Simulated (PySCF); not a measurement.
Zr(C5H4SH)Cl3, C5H5Cl3SZr (singlet state).
Geometry (PBE0-D3(BJ)/def2-SVP, Å), atoms numbered from 1 in this order:
```xyz
15
C5H5Cl3SZr angstrom
Zr     0.083    0.246   -1.376
C      0.061   -0.959    0.813
S      0.496   -2.659    0.842
C     -1.260   -0.487    0.584
C     -1.228    0.929    0.626
C      0.105    1.333    0.867
C      0.904    0.171    0.985
H      1.811   -2.472    0.595
H     -2.134   -1.110    0.402
H     -2.080    1.591    0.473
H      0.462    2.360    0.927
H      1.978    0.140    1.165
Cl     2.284   -0.417   -1.924
Cl    -0.160    2.397   -2.311
Cl    -1.354   -1.139   -2.625
```

NICS is the negative of the GIAO shielding at a point without a nucleus: at the ring centre (0) and 1 Å above and below it (1); zz is the component along the ring normal. Level: GIAO KT2/pcSseg-1 (def2-TZVP on Zr) (PySCF, non-relativistic apart from core potentials, gas phase) on the PBE0-D3(BJ)/def2-SVP geometry, one conformer. Atoms past krypton carry core potentials. Spin–orbit coupling is left out although an atom past zinc is present.

Ring bond lengths (Å): C2–C4 1.421, C4–C5 1.417, C5–C6 1.414, C6–C7 1.416, C7–C2 1.420.

What do the NICS probes read (ppm)?

```csv
ring,type,NICS(0),"NICS(1), two faces","NICS(1)zz, two faces",rms pucker (Å),"centre to ring atoms, mean (Å)"
C2–C4–C5–C6–C7,5-membered carbocycle,-17.6,-25.3 / -10.1,-13.8 / -24.6,0.00,1.21
```

What can be read from them?

- C2–C4–C5–C6–C7: mean NICS(1)zz -19.2 ppm, shielded. C2, C4, C5, C6, C7 have four or more neighbours, so the value isn't read as a sign of a π ring current. The two faces differ by 10.8 ppm, so no symmetry operation interchanges them.

At the first NICS(1) probe listed for ring C2–C4–C5–C6–C7, 1 Å off the ring, what do the in-plane components average?

The isotropic value is a third of the trace: (3 × -25.3 − (-13.8))/2 = -31.1 ppm.

List the ring angles.

- C2–C4–C5–C6–C7: C2 107.9°, C4 107.9°, C5 108.1°, C6 108.2°, C7 107.9°; sum 540.0° against 540° for a flat convex ring.

How shielded are the nuclei of the rings and their hydrogens (means over atoms taken as equivalent)?

| atoms | environment | σ isotropic (ppm) |
| --- | --- | --- |
| C2 | carbon bonded to 2 C, S and Zr | 63.3 |
| C4 (×2) | carbon bonded to 2 C, Zr and H | 73.7 |
| C5 (×2) | carbon bonded to 2 C, Zr and H | 71.9 |
| H9 (×2) | hydrogen on carbon | 24.96 |
| H10 (×2) | hydrogen on carbon | 24.90 |

How do the values depend on the level or the medium?

| level | NICS(0), C2–C4–C5–C6–C7 | mean NICS(1)zz, C2–C4–C5–C6–C7 |
| --- | --- | --- |
| KT2/pcSseg-1 (def2-TZVP on Zr), gas | -17.6 | -19.2 |
| PBE0/pcSseg-1 (def2-TZVP on Zr), gas | -17.9 | -22.4 |

The geometry is the same throughout.

Wall times with 15 atoms in the input: PBE0/pcSseg-1 Zr:def2-TZVP NMR shielding, 82 s; KT2/pcSseg-1 Zr:def2-TZVP NMR shielding, 86 s. They ran on one thread of Arm Neoverse V1. The times give a sense of scale, and aren't a controlled comparison. The hosts were shared, so the times are rough.
